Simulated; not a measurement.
`C[O][In]([SH])[Cl]` + H₂ → `C[O][InH][Cl]` + H₂S  (hydrogenolysis of the In–S bond)

Gas-phase electronic energies from the program, PBE0-D4/def2-TZVP geometries. CBS: MP2 limit from def2 TZ/QZ plus the TZ coupled-cluster correction, frozen cores. This one scheme is used for every species. DFT in def2-TZVPP. Elements past krypton have def2 core potentials. For In outer-core shells are correlated without core-valence functions, which leaves a few kJ/mol of doubt a bond. Each species was taken in one conformer, which may not be the lowest.

```tsv
level	ΔE (kJ/mol)
CAM-B3LYP-D4	50.9
BLYP	53.1
BHLYP	49.5
HF/def2-TZVPP	45.2
```

Question: What does CCSD(T)/CBS give? (Best estimate.)

Answer: The calculation gave: +63.4 kJ/mol. The listed levels differ from it by -12.5, -10.3, -13.9, -18.2 kJ/mol.

Largest T1 diagnostic among the species: 0.016.

From BLYP to BHLYP (50 % exact exchange), in def2-TZVPP and without D4, ΔE moves by −3.6 kJ/mol. Leaving LDA and LC-ωPBE aside and taking each functional with its dispersion term where it has one, the values, not all of them listed here, spread over 11.8 kJ/mol, from CAM-B3LYP-D4 to revPBE-D4. LDA lies −6.6 kJ/mol from PBE without D4. The D4 term adds +6.8 kJ/mol with B3LYP and +3.9 kJ/mol with PBE0; it sums over pairs of atoms, weighted by their polarisabilities, and B3LYP, whose exchange is more repulsive, gets the larger term.

CCSD(T)/CBS has its own doubt, a few kJ/mol and more with outer-core shells, so smaller differences from it don't rank the levels.

B3LYP here is the variant with VWN-RPA as its local correlation; programs differ in this.

Wall times of runs on species here (2 to 9 atoms): revPBE-D4/def2-TZVPP single point (4 runs), 0.1 to 2.8 s each on 2 to 4 threads; CAM-B3LYP-D4/def2-TZVPP single point (4 runs), 0.1 to 4.6 s each on 2 to 4 threads; LC-wPBE/def2-TZVPP single point (2 runs), 3.1 to 3.5 s each on 4 threads; PBE0-D4/def2-TZVP vibrational analysis (4 runs), 0.15 s to 2.9 min each on 2 to 4 threads. The processor was Arm Neoverse V2 (where recorded). Some hosts were shared with other jobs. The program was a development build.
